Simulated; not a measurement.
A set of 12 reactions (substitution), with CCSD(T)/CBS values in kJ/mol:

```csv
reaction,ΔE
`CC(F)[SiH2]F` + `[SiH3]SCS` → `CSCS[SiH3]` + `FC[SiH2]F`,9.7
`CSC(C)C` + `[OH][Sn][OH]` → `CC(C)[O][Sn][OH]` + CH₃SH,42.7
`CNCNC` + NH₃ → `CNCN` + CH₃NH₂,11.6
`CNC(N)=O` + `CNCS` → `CNCSC` + `NC(N)=O`,-29.2
`FC(F)(Cl)C(Cl)(Cl)Cl` + H–F → `FC(F)(Cl)C(F)(Cl)Cl` + HCl,-0.9
`CCC(=O)CC` + `C#CO` → `C#COCC` + `CCC=O`,61.2
`NC(S)CC=O` + `OCF` → `O=COCF` + `CC(N)S`,-34.5
`[CH3][Sn]([OH])([Cl])[Cl]` + `NC[SiH2]O` → `CO[SiH2]CN` + `[OH][SnH]([Cl])[Cl]`,110.7
`CCOC(O)F` + `OB(F)F` → `CCOB(F)F` + `OC(O)F`,4.6
`CCCCCC(C)C` + `[OH][K]` → `C[O][K]` + `CCCCCCC`,62.8
`CC[CH](C)[AlH2]` + H–F → `CC[CH](F)[AlH2]` + CH₄,42.4
`C=C=CCl` + `BN` → `BNC=C=C` + HCl,-16.0
```

Isolated molecules relaxed with PBE0-D4/def2-TZVP; ΔE leaves out vibrations. CCSD(T)/CBS is the MP2 limit (def2-TZVPP, def2-QZVPP) plus CCSD(T) − MP2 in def2-TZVPP, frozen cores. This one scheme is used for every species. DFT in def2-TZVPP. B3LYP here is the variant with VWN-RPA as its local correlation; programs differ in this. Elements past krypton have def2 core potentials. For K, Sn outer-core shells are correlated without core-valence functions, which leaves a few kJ/mol of doubt a bond. Scalar relativity is left out up to krypton. One conformer a species, not always the lowest.

Task: Give the mean, mean absolute and largest difference (level minus CCSD(T)/CBS, kJ/mol) for: PBE-D4, B3LYP-D4, ωB97X-V, ωB97M-V, B2PLYP, PBE, r2SCAN, B3LYP, HF/def2-TZVPP, CCSD/def2-TZVPP, CCSD(T)/def2-TZVPP, SCS-MP2/def2-QZVPP, MP2/CBS(def2), CCSD/CBS(def2). (Estimate.)

Result: the program gave:
```tsv
level	mean	mean absolute	largest
PBE-D4	-5.4	5.7	-15.4
B3LYP-D4	-7.5	7.6	-19.2
ωB97X-V	-6.0	6.8	-18.5
ωB97M-V	-4.1	4.8	-15.1
B2PLYP	-6.4	7.1	-17.6
PBE	-7.4	7.9	-21.6
r2SCAN	-6.7	7.1	-21.7
B3LYP	-10.6	11.9	-30.3
HF/def2-TZVPP	-13.3	15.6	-37.4
CCSD/def2-TZVPP	-3.3	4.7	-13.8
CCSD(T)/def2-TZVPP	-2.3	3.3	-9.3
SCS-MP2/def2-QZVPP	-0.3	1.4	-4.0
MP2/CBS(def2)	4.7	6.1	15.9
CCSD/CBS(def2)	-1.0	1.6	-4.5
```

The largest T1 diagnostic in the set is 0.018, for `[OH][Sn][OH]` (customary mark 0.02).

CCSD(T)/CBS is a level of theory with its own doubt, and the functionals carry their triple-zeta basis error, so these figures describe this set and don't rank the functionals.

Wall-clock times of runs on species here (2 to 26 atoms): PBE-D4/def2-TZVPP single point (46 runs), 0.2 to 6 s each on 2 to 6 threads, plus one NVIDIA H100 GPU for 8 of the runs; wB97X-V/def2-TZVPP single point (46 runs), 0.4 to 14 s each on 2 to 6 threads, plus one NVIDIA H100 GPU for 8 of the runs; MP2/def2-QZVPP single point (35 runs), 2.7 to 52 s each on 2 to 6 threads, plus one NVIDIA H100 GPU for 8 of the runs; PBE0-D4/def2-TZVP vibrational analysis (31 runs), 1.2 s to 4.4 min each on 2 to 4 threads, plus one NVIDIA H100 GPU for 3 of the runs. They ran on various AMD EPYC, Arm Neoverse and Intel Xeon processors (where recorded). Some hosts and some GPUs were shared, so the times are rough. The program was a development build.
